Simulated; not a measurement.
Task: The lawrencium ion Lr2+, 101 electrons, occupied as [Rn] 5f14 7s1. Method: non-relativistic Kohn-Sham, exchange-only LDA, spin-polarised, spherical densities, point nucleus; open shells are filled with parallel spins first (spin-orbit coupling, left out, can overturn this in heavy ions); relativity is left out, which matters for an element this heavy; computed with a radial shooting solver on a logarithmic mesh with Libxc functionals. Some entries of the table are withheld. Estimate them.

orbital,occ.,eigenvalue (eV),<r^2> (bohr^2)
1s up,1,-126954.3,0.0002876
1s down,1,-126954.3,0.0002876
2s up,1,-22536.28,0.004378
2s down,1,-22536.28,0.004378
2p up,3,-21892.75,0.003204
2p down,3,-21892.75,0.003204
3s up,1,-5896.098,0.02593
3s down,1,-5896.096,0.02593
3p up,3,-5572.069,0.02351
3p down,3,-5572.066,0.02351
3d up,5,-4964.539,0.01759
3d down,5,-4964.536,0.01759
4s up,1,-1579.567,0.1121
4s down,1,-1579.561,0.1121
4p up,3,-1423.795,0.1112
4p down,3,-1423.789,0.1112
4d up,5,-1131.107,0.1072
4d down,5,-1131.101,0.1072
4f up,7,-720.3386,0.09443
4f down,7,-720.3334,0.09443
5s up,1,-357.2593,0.4471
5s down,1,-357.2491,0.4471
5p up,3,-292.5310,0.4786
5p down,3,-292.5197,0.4786
5d up,5,-176.7343,0.5674
5d down,5,-176.7195,0.5673
6s up,1,(1),(2)
6s down,1,(3),(4)
6p up,3,-41.6200,2.931
6p down,3,-41.4413,2.887
5f up,7,-37.3880,1.019
5f down,7,-37.3532,1.015
7s up,1,-15.2072,(5)
7s down,0,-13.3131,(6)

Result: 
(1) 6s up eigenvalue (eV): -59.5489
(2) 6s up <r^2> (bohr^2): 2.310
(3) 6s down eigenvalue (eV): -59.4529
(4) 6s down <r^2> (bohr^2): 2.297
(5) 7s up <r^2> (bohr^2): 13.96
(6) 7s down <r^2> (bohr^2): 13.73

Cost: the run behind this needed 0.53 s of wall time on one thread (processor not recorded).
